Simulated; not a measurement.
All-electron atom: Mc in [Rn] 5f14 6d10 7s2 7p3 (a chosen configuration; the ground configuration is not known). Method: Dirac Kohn-Sham, RPBE, spin-unpolarised, spherical densities, point nucleus; open shells fill j = l - 1/2 first; computed with a radial shooting solver on a logarithmic mesh with Libxc functionals.

Unscreened Slater integrals over Kohn-Sham orbitals (eV). Large and small components are both included.

integral           value
F0(7p3/2,7p3/2)   6.3089
F2(7p3/2,7p3/2)   3.2546
F0(7p3/2,7p1/2)   7.4349
G2(7p3/2,7p1/2)   2.9866
F0(7p3/2,7s1/2)   7.7927
G1(7p3/2,7s1/2)   2.7231
F0(7p3/2,6d5/2)   8.0775
F2(7p3/2,6d5/2)   2.3112
G1(7p3/2,6d5/2)  0.90245
G3(7p3/2,6d5/2)  0.72410
F0(7p1/2,7p1/2)   9.6562
F0(7p1/2,7s1/2)   10.577
G1(7p1/2,7s1/2)   6.9319
F0(7p1/2,6d5/2)   11.467
G3(7p1/2,6d5/2)   2.6013
F0(7s1/2,7s1/2)   11.872
F0(7s1/2,6d5/2)   13.309
G2(7s1/2,6d5/2)   4.8253
F0(6d5/2,6d5/2)   16.041
F2(6d5/2,6d5/2)   8.5541
F4(6d5/2,6d5/2)   5.7594

Time and hardware: the calculation behind this took 0.24 s on one thread of Arm Neoverse V2. The host was shared with other jobs.
